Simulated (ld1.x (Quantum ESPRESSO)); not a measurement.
**Scattering properties, TM potential for Ge (Z = 32)**

ld1.x (Quantum ESPRESSO) 7.5 input, shortened:

```
&input
   title='Ge', zed=32., rel=1, dft='WC', iswitch=3,
   config='[Ar] 3d10 4s1.75 4p2.25 4d-2'
 /
 &inputp
   pseudotype=2, tm=.true., lloc=-1, rcloc=2.20,
   nlcc=.false.
 /
3
4S  1  0   1.75   0.00  1.55  1.55  0.0
4P  2  1   2.25   0.00  2.30  2.30  0.0
4D  3  2  -2.00   0.10  2.40  2.40  0.0
 &test
   configts(1)='4s1.75 4p2.25'
 /
```

The phase is arctan(r·u′/u) with u = r·R(r), unwrapped; energies in Ry, scanned from -3 to 5 Ry. A pole is an energy at which the radial function vanishes at the test radius. The pseudo phase is shifted by a multiple of π to meet the all-electron one at the reference energy, and phase errors are pseudo minus all-electron; the curves can meet again beyond the range given. Levels narrower than the energy grid can be missing from the lists of poles.

| channel | radius (bohr) | reference energy (Ry) | poles, all-electron | poles, pseudo | unbroken range about the reference energy with phases within 0.05 rad | phase error 1 Ry above the reference energy (rad) |
| --- | --- | --- | --- | --- | --- | --- |
| s | 2.59 | -0.88 | 0.04 | 0.03 | below 2.2 | -0.002 |
| p | 2.59 | -0.30 | 1.17 | 1.14 | below 2.8 | -0.003 |
| d | 2.59 | 0.10 | -2.17, 3.19 | 2.73 | -2.0 to 0.8 | -0.093 |

Phases in the s channel:

```csv
E (Ry),all-electron,pseudo
-3.00,1.282,1.281
-2.76,1.258,1.257
-2.52,1.226,1.226
-2.28,1.184,1.183
-2.04,1.122,1.121
-1.80,1.022,1.021
-1.56,0.836,0.834
-1.32,0.419,0.417
-1.08,-0.406,-0.406
-0.84,-1.037,-1.037
-0.60,-1.311,-1.312
-0.36,-1.448,-1.449
-0.12,-1.531,-1.532
0.12,-1.588,-1.590
0.36,-1.633,-1.635
0.60,-1.671,-1.674
0.84,-1.705,-1.710
1.08,-1.739,-1.746
1.32,-1.775,-1.785
1.56,-1.815,-1.830
1.80,-1.863,-1.886
2.04,-1.922,-1.960
2.28,-2.002,-2.068
2.52,-2.117,-2.243
2.76,-2.296,-2.554
3.00,-2.595,-3.093
3.24,-3.066,-3.693
3.48,-3.586,-4.074
3.72,-3.956,-4.283
3.96,-4.177,-4.407
4.20,-4.312,-4.489
4.44,-4.402,-4.548
4.68,-4.465,-4.594
4.92,-4.512,-4.632
```

Time and hardware: the calculation behind this needed 1.5 s (wall time) on one thread (processor not recorded).
